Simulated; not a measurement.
Program: an electronic-structure code.

Input:

```yaml
crystal:
  periodic: [false, false, false]
  atoms:
    - { symbol: Al, position_ang: [-1.612797, 0.030768, -0.195197] }
    - { symbol: "N", position_ang: [0.105198, -0.47959, -0.411422] }
    - { symbol: C, position_ang: [0.756074, -1.465487, 0.422322] }
    - { symbol: C, position_ang: [0.999676, 0.109559, -1.382659] }
    - { symbol: H, position_ang: [-2.206951, 0.991792, -1.311297] }
    - { symbol: H, position_ang: [-2.491706, -0.856492, 0.786097] }
    - { symbol: H, position_ang: [-0.300982, 2.66071, 1.002025] }
    - { symbol: S, position_ang: [-1.334671, 2.057534, 1.635721] }
    - { symbol: H, position_ang: [0.041853, -1.916369, 1.130566] }
    - { symbol: H, position_ang: [1.195563, -2.293426, -0.173311] }
    - { symbol: H, position_ang: [1.591641, -1.035514, 1.018977] }
    - { symbol: H, position_ang: [0.467825, 0.835584, -2.019168] }
    - { symbol: H, position_ang: [1.447342, -0.652062, -2.055683] }
    - { symbol: H, position_ang: [1.853099, 0.643857, -0.908154] }
    - { symbol: H, position_ang: [-0.511063, 1.368836, 2.461087] }
magnetization:
  spin_polarized: true
  initial_magnetization: 1
basis:
  gaussian: { orbitals: def2-SVP }
hamiltonian:
  xc: b3lyp
  dispersion: d4
neb:
  order_check: false
  images: 3
  f_tol: 0.03
  max_iterations: 8
  climbing: true
  final_atoms:
    - { symbol: Al, position_ang: [-1.66301183, 0.34408241, 0.04405462] }
    - { symbol: "N", position_ang: [0.4037339, 0.06724186, -0.04958745] }
    - { symbol: C, position_ang: [0.86856076, -1.18623515, 0.57291597] }
    - { symbol: C, position_ang: [0.98071164, 0.28926568, -1.38874381] }
    - { symbol: H, position_ang: [-2.00143065, 0.79443478, -1.44455169] }
    - { symbol: H, position_ang: [-2.16112977, -1.05368718, 0.62527474] }
    - { symbol: H, position_ang: [0.67441217, 0.85069191, 0.55587213] }
    - { symbol: S, position_ang: [-1.65463208, 2.08113984, 1.49217311] }
    - { symbol: H, position_ang: [0.46307029, -1.26436965, 1.5907321] }
    - { symbol: H, position_ang: [0.49598492, -2.04205999, -0.00791775] }
    - { symbol: H, position_ang: [1.97016782, -1.23176436, 0.61298595] }
    - { symbol: H, position_ang: [0.65828366, 1.26712776, -1.77010165] }
    - { symbol: H, position_ang: [0.61118814, -0.48389361, -2.07771075] }
    - { symbol: H, position_ang: [2.08294375, 0.24854937, -1.36360389] }
    - { symbol: H, position_ang: [-1.72875171, 1.31917634, 2.60811237] }
  initial_path:
    images:
      - { positions_ang: [[-1.612797, 0.030768, -0.195197], [0.105198, -0.47959, -0.411422], [0.756074, -1.465487, 0.422322], [0.999676, 0.109559, -1.382659], [-2.206951, 0.991792, -1.311297], [-2.491706, -0.856492, 0.786097], [-0.300982, 2.66071, 1.002025], [-1.334671, 2.057534, 1.635721], [0.041853, -1.916369, 1.130566], [1.195563, -2.293426, -0.173311], [1.591641, -1.035514, 1.018977], [0.467825, 0.835584, -2.019168], [1.447342, -0.652062, -2.055683], [1.853099, 0.643857, -0.908154], [-0.511063, 1.368836, 2.461087]] }
      - { positions_ang: [[-1.76280668, 0.17288472, -0.19036521], [0.18872596, -0.32604515, -0.27994696], [0.84612957, -1.34284512, 0.51038766], [0.9885278, 0.16860445, -1.3660452], [-2.26943643, 1.00881271, -1.39971007], [-2.66689667, -0.7841601, 0.63822824], [-0.09206099, 1.77735583, 0.82391998], [-1.1326984, 2.04559739, 1.59665652], [0.19682619, -1.6842354, 1.31043194], [1.10799449, -2.21056966, -0.08951363], [1.76769154, -0.97404194, 0.9609295], [0.41985136, 0.90504862, -1.94541424], [1.2817278, -0.6418931, -2.03401443], [1.90659292, 0.65045958, -1.01653582], [-0.78006745, 1.23472718, 2.48089574]] }
      - { positions_ang: [[-1.91281636, 0.31500143, -0.18553341], [0.27225393, -0.1725003, -0.14847193], [0.93618513, -1.22020325, 0.59845331], [0.97737959, 0.2276499, -1.34943141], [-2.33192187, 1.02583342, -1.48812315], [-2.84208734, -0.71182821, 0.49035947], [0.11686001, 0.89400165, 0.64581496], [-0.93072581, 2.03366079, 1.55759204], [0.35179938, -1.4521018, 1.49029788], [1.02042598, -2.12771331, -0.00571625], [1.94374207, -0.91256988, 0.90288199], [0.37187772, 0.97451323, -1.87166049], [1.11611361, -0.6317242, -2.01234586], [1.96008684, 0.65706217, -1.12491764], [-1.04907189, 1.10061835, 2.50070449]] }
      - { positions_ang: [[-1.78791409, 0.32954192, -0.0707394], [0.33799391, -0.05262922, -0.09902969], [0.90237295, -1.2032192, 0.58568464], [0.97904561, 0.25845779, -1.36908761], [-2.16667626, 0.9101341, -1.46633742], [-2.50160856, -0.88275769, 0.5578171], [0.39563609, 0.87234678, 0.60084355], [-1.29267894, 2.05740031, 1.52488257], [0.40743484, -1.35823572, 1.54051499], [0.75820545, -2.08488665, -0.006817], [1.95695495, -1.07216712, 0.75793397], [0.51508069, 1.12082049, -1.82088107], [0.86365088, -0.5578089, -2.04502831], [2.02151529, 0.45280577, -1.24426076], [-1.3889118, 1.20989735, 2.55440843]] }
      - { positions_ang: [[-1.66301183, 0.34408241, 0.04405462], [0.4037339, 0.06724186, -0.04958745], [0.86856076, -1.18623515, 0.57291597], [0.98071164, 0.28926568, -1.38874381], [-2.00143065, 0.79443478, -1.44455169], [-2.16112977, -1.05368718, 0.62527474], [0.67441217, 0.85069191, 0.55587213], [-1.65463208, 2.08113984, 1.49217311], [0.46307029, -1.26436965, 1.5907321], [0.49598492, -2.04205999, -0.00791775], [1.97016782, -1.23176436, 0.61298595], [0.65828366, 1.26712776, -1.77010165], [0.61118814, -0.48389361, -2.07771075], [2.08294375, 0.24854937, -1.36360389], [-1.72875171, 1.31917634, 2.60811237]] }
```

Run as:

```bash
$ dft run input.yaml --threads 4 --pin off --max-ram 5120MiB --backend cpu --events-out ev --progress --plain --runs-dir out
```

Q: What happens when this is run?

A: The program refused the input.

```
Error: a molecule whose nuclei and cores have a total charge of 58 cannot have a net charge of 0 together with 1 unpaired electrons
```

Time and hardware: the B3LYP-D4/def2-SVP path search behind this (15 atoms in its input) lasted 0.05 s of wall time on 4 threads of Arm Neoverse N1. The host was shared, so the time is rough. The program was a development build.
